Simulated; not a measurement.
Results of a calculation; reference values are marked as such.
Polarisability of neutral neptunium, [Rn] 5f4 6d1 7s2, at imaginary frequency. Level of theory: scalar-relativistic Kohn-Sham, LDA (Slater exchange, Perdew-Wang correlation), spin-polarised, spherical densities, finite nucleus; open shells are filled with parallel spins first (spin-orbit coupling, left out, can overturn this in heavy ions); Fermi nuclear charge, rms radius 5.7436 fm (a radial shooting solver on a logarithmic mesh with Libxc functionals). Response by self-consistent Sternheimer equations with the Hartree and adiabatic LDA kernel, the relativistic mass of each level held fixed and spin-orbit coupling left out.

w (hartree)  alpha1(iw) (bohr^3)
0.00266                    139.6
0.0143                     137.7
0.0360                     128.9
0.0697                     109.7
0.118                      82.92
0.186                      56.37
0.280                      36.13
0.413                      22.84
0.605                      14.53
0.892                      9.172
1.35                       5.533
2.12                       3.043
3.59                       1.445
6.94                      0.5280
17.5                      0.1167

Static values: alpha1 = 139.7 bohr^3 (20.70 angstrom^3; uncoupled 276.5). Recommended static value: 151 bohr^3 (Schwerdtfeger and Nagle, 2023 table).

The run behind this took 5.2 s of wall time on one thread (processor not recorded).
